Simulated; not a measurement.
Reactions of CH₃ClFNSi₂, SMILES `N#C[SiH](Cl)[SiH2]F`.

Isolated molecules relaxed with PBE0-D4/def2-TZVP; ΔE leaves out vibrations. CBS: MP2 limit from def2 TZ/QZ plus the TZ coupled-cluster correction, frozen cores. This one scheme is used for every species. Open shells (•) are unrestricted, without spin–orbit coupling. One conformer a species, not always the lowest. Close contacts that the SMILES don't draw, and that count in the energies: O···B 1.68 Å in `BCO`.

**Question.** Order these by ΔE at CCSD(T)/CBS, lowest first. (Best estimate.)
A. `N#C[SiH](Cl)[SiH2]F` + H₂ → `N#C[SiH2]Cl` + `F[SiH3]`
B. `N#C[SiH](Cl)[SiH2]F` + `BCO` → `BCOC#N` + `F[SiH2][SiH2]Cl`
C. `N#C[SiH](Cl)[SiH2]F` + `FC[SiH3]` → `N#C[SiH2]CF` + `F[SiH2][SiH2]Cl`
D. `N#C[SiH](Cl)[SiH2]F` → `N#C[SiH](F)Cl` + `[SiH2]`
E. `N#C[SiH](Cl)[SiH2]F` + H₂O → `O[SiH](Cl)[SiH2]F` + `C#N`
F. `N#C[SiH](Cl)[SiH2]F` → `N#C[SiH2]Cl` + `F[SiH]`
G. `N#C[SiH](Cl)[SiH2]F` + `NCF` → `FCN[SiH2]F` + `N#C[SiH2]Cl`
H. `N#C[SiH](Cl)[SiH2]F` → `N#C[SiH]Cl`• + `F[SiH2]`•

**Answer.** G (-0.79 eV), E (-0.63 eV), A (-0.32 eV), C (-0.08 eV), B (+1.10 eV), F (+1.98 eV), D (+2.23 eV), H (+3.49 eV).

Largest T1 diagnostic: 0.022, for `N#C[SiH]Cl`•.

Wall times of runs on species here (2 to 10 atoms): PBE0-D4/def2-TZVP relaxation (19 runs), 0.15 to 70 s each; PBE0-D4/def2-TZVP vibrational analysis (17 runs), 0.15 s to 2.9 min each. They ran on 2 to 4 threads of various AMD EPYC, Arm Neoverse and Intel Xeon processors (where recorded). Some hosts were shared, so the times are rough. The program was a development build.
